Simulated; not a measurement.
Question: At, configuration [Hg] 6p5. Method: scalar-relativistic Kohn-Sham, BLYP, spin-polarised, spherical densities, finite nucleus; open shells are filled with parallel spins first (spin-orbit coupling, left out, can overturn this in heavy ions); Fermi nuclear charge, rms radius 5.5391 fm; computed with a radial shooting solver on a logarithmic mesh with Libxc functionals. Some entries of the table are withheld. Estimate them.

orbital  occ.  eigenvalue (hartree)  <r^2> (bohr^2)  <r> (bohr)
1s up       1             -3522.994       0.0003253     0.01529
1s down     1             -3522.993       0.0003253     0.01529
2s up       1             -638.7502        0.004911     0.06431
2s down     1             -638.7500        0.004911     0.06431
2p up       3             -543.5159        0.004236     0.05882
2p down     3             -543.5154        0.004236     0.05882
3s up       1             -155.8397         0.03151      0.1659
3s down     1             -155.8393         0.03151      0.1659
3p up       3             -128.8074         0.03293      0.1685
3p down     3             -128.8069         0.03293      0.1685
3d up       5             -102.4282         0.02731      0.1528
3d down     5             -102.4277         0.02731      0.1528
4s up       1             -36.68595          0.1489      0.3633
4s down     1             -36.68527          0.1489      0.3633
4p up       3             -27.82904          0.1714      0.3885
4p down     3             -27.82833          0.1714      0.3885
4d up       5             -17.94870          0.1904      0.4064
4d down     5             -17.94791          0.1904      0.4064
4f up       7              -7.13881          0.2072      0.4178
4f down     7              -7.13793          0.2072      0.4178
5s up       1              -6.84178          0.6957      0.7885
5s down     1              -6.83990          0.6957      0.7885
5p up       3              -4.28516          0.9013      0.8950
5p down     3              -4.28333          0.9009      0.8948
5d up       5              -1.44909           1.453       1.124
5d down     5              -1.44531           1.446       1.122
6s up       1              -0.71421             (1)       1.953
6s down     1              -0.69734             (2)       1.950
6p up       3              -0.24747           7.990       2.634
6p down     2              -0.22955           8.183       2.661

Answer: 
(1) 6s up <r^2> (bohr^2): 4.302
(2) 6s down <r^2> (bohr^2): 4.289

Cost: the run behind this took 0.39 s on one thread (processor not recorded).
